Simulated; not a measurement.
The numbers below are computed, except where a source is named.
Q: The mean radii <r> (bohr) of the occupied orbitals of an atom or ion are listed with their occupations. Level of theory: Dirac Kohn-Sham, PBE, spin-unpolarised, spherical densities, point nucleus (a radial shooting solver on a logarithmic mesh with Libxc functionals).

orbital     occ.      <r>
1s1/2          2  0.01063
2s1/2          2  0.04373
2p1/2          2  0.03451
2p3/2          4  0.04706
3s1/2          2   0.1153
3p1/2          2   0.1074
3p3/2          4   0.1297
3d3/2          4   0.1109
3d5/2          6   0.1171
4s1/2          2   0.2478
4p1/2          2   0.2443
4p3/2          4   0.2857
4d3/2          4   0.2778
4d5/2          6   0.2890
4f5/2          6   0.2690
4f7/2          8   0.2743
5s1/2          2   0.4931
5p1/2          2   0.5039
5p3/2          4   0.5837
5d3/2          4   0.6188
5d5/2          6   0.6423
6s1/2          2   0.9667
6p1/2          2    1.019
5f5/2    3.42857   0.7343
5f7/2    4.57143   0.7471
6p3/2          4    1.167

Name the element and its charge. Open shells, if any, are shared by 2j + 1.

A: Z = 107, bohrium, charge +13: Bh13+ in [Rn] 5f8. The 1s radius gives Z: for a bare nucleus <r> = (2 gamma + 1)/(2Z) with gamma = sqrt(1 - (Z/c)^2), 0.01051 bohr for Z = 107, and screening makes it slightly larger (0.01063 here). The occupations add up to 94, and the charge is Z minus that.

Cost: the calculation behind this took 0.24 s on one thread (processor not recorded).
